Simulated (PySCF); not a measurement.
RaC: from constants to spectrum

ROHF-CCSD(T) constants of RaC, triplet, unpaired electrons π ↑↑ (basis Ra cc-pVTZ-X2C, C cc-pVTZ-DK; spin-free X2C with a Gaussian nucleus; PySCF 2.14; masses 226.0254 and 12.0000 u):

| Quantity | Value |
| --- | --- |
| ωe | 395.6 cm⁻¹ |
| ωexe | 1.96 cm⁻¹ |
| Be | 0.21639 cm⁻¹ |
| αe | 0.00166 cm⁻¹ |
| D (centrifugal) | 2.59e-07 cm⁻¹ |
| De to Ra + C | 2.05 eV |

(1) Give the vibrational terms G(v) and spacings up to v = 3.

(2) How well does the Morse estimate ωe²/(4ωexe) reproduce De, and what is D0?

Correlated steps freeze 35 core orbitals. These are scalar-relativistic numbers at best; spin–orbit coupling would shift them, the dissociation energy most. The CCSD T1 diagnostic is raised, a sign that a single reference may not be enough here. The state is the lowest determinant that a PBE0 search found; another state may lie lower at other levels.

Results:

(1) G(v) = ωe(v+½) − ωexe(v+½)².

```tsv
v	G(v) (cm⁻¹)	G(v) − G(v−1)	Bv (cm⁻¹)
0	197		0.2156
1	589	392	0.2139
2	977	388	0.2122
3	1361	384	0.2106
```

(2) It gives 2.47 eV, 121 % of the computed De. D0 = De − G(0) = 2.05 − 0.02 = 2.03 eV.
